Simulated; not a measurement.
Reaction (ligand exchange at the Al–O bond): `[NH2][AlH][O][SiH2][SiH3]` + `C=N` → `C=[N][AlH][NH2]` + `O[SiH2][SiH3]`

Computed with an electronic-structure code on PBE0-D4/def2-TZVP structures; ΔE is electronic, products minus reactants. CBS: MP2 limit from def2 TZ/QZ plus the TZ coupled-cluster correction, frozen cores. This one scheme is used for every species. DFT in def2-TZVPP. B3LYP here is the variant with VWN-RPA as its local correlation; programs differ in this. One conformer a species, not always the lowest.

```tsv
level	ΔE (kJ/mol)
r2SCAN-D4	93.0
ωB97M-V	95.6
r2SCAN	91.6
PBE0	88.3
B3LYP	89.7
MP2/def2-TZVPP	98.4
HF/def2-QZVPP	101.4
SCS-MP2/def2-QZVPP	99.3
```

Question: What does CCSD(T)/CBS give? (Estimate.)

Answer: Computed: +99.4 kJ/mol. The listed levels differ from it by -6.4, -3.8, -7.8, -11.1, -9.7, -1.0, 2.0, -0.1 kJ/mol.

Largest T1 diagnostic among the species: 0.013.

The D4 term adds +6.0 kJ/mol with B3LYP and +3.7 kJ/mol with PBE0; it sums over pairs of atoms, weighted by their polarisabilities, and B3LYP, whose exchange is more repulsive, gets the larger term. From PBE to PBE0 (25 % exact exchange), in def2-TZVPP and without D4, ΔE moves by +4.3 kJ/mol.

CCSD(T)/CBS has its own doubt, a few kJ/mol and more with outer-core shells, so smaller differences from it don't rank the levels.

Wall times of runs on species here (5 to 13 atoms): PBE0-D4/def2-TZVPP single point (4 runs), 0.8 to 4.5 s each on 2 to 4 threads; PBE0-D4/def2-TZVP vibrational analysis (3 runs), 11 s to 2 min each on 2 threads. They ran on AMD EPYC 7R13 or Arm Neoverse V1 (where recorded). Some hosts were shared, and the program was a development build.
